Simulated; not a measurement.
`N[CH]([SiH3])[ZnH]` + `CO[CH2][GaH2]` → `CO[CH2][GaH][ZnH]` + `NC[SiH3]`  (formal exchange of groups at a Zn–C bond)

Computed with an electronic-structure code on PBE0-D4/def2-TZVP structures; ΔE is electronic, products minus reactants. CBS: MP2 limit from def2 TZ/QZ plus the TZ coupled-cluster correction, frozen cores. Functionals use def2-TZVPP. B3LYP here is the variant with VWN-RPA as its local correlation; programs differ in this. For Ga outer-core shells are correlated without core-valence functions, which leaves a few kJ/mol of doubt a bond. Scalar relativity is left out up to krypton. Each species was taken in one conformer, which may not be the lowest.

Task: Is it downhill or uphill in electronic energy at CCSD(T)/CBS, and by how much? (Estimate.)

Result: Computed: Downhill: ΔE = -0.77 eV.

Task: What do these levels give: r2SCAN-D4, B3LYP-D4, ωB97M-V, B2PLYP, PBE, PBE0, B3LYP, MP2/def2-TZVPP, SCS-MP2/def2-TZVPP, MP2/def2-QZVPP, HF/CBS(def2), MP2/CBS(def2)? (Best estimate.)

Result: the program gave: r2SCAN-D4 -0.74, B3LYP-D4 -0.80, ωB97M-V -0.76, B2PLYP -0.76, PBE -0.78, PBE0 -0.82, B3LYP -0.82, MP2/def2-TZVPP -0.65, SCS-MP2/def2-TZVPP -0.68, MP2/def2-QZVPP -0.67, HF/CBS(def2) -0.88, MP2/CBS(def2) -0.70 eV.

Largest T1 diagnostic among the species: 0.014.

In def2-TZVPP, CCSD(T) changes the Hartree–Fock value by +0.17 eV (the triples alone add +0.03 eV) and MP2 changes it by +0.25 eV. From PBE to PBE0 (25 % exact exchange), in def2-TZVPP and without D4, ΔE moves by −0.03 eV.

Wall times of runs on species here (10 to 12 atoms): PBE0-D4/def2-TZVPP single point (4 runs), 1.5 to 4 s each on 2 to 4 threads, plus one NVIDIA H100 GPU for one of the runs; PBE0-D4/def2-TZVP vibrational analysis (2 runs), 81 s to 2.3 min each on 2 to 4 threads. They ran on various AMD EPYC and Arm Neoverse processors. The hosts and some GPUs were shared, and the program was a development build.
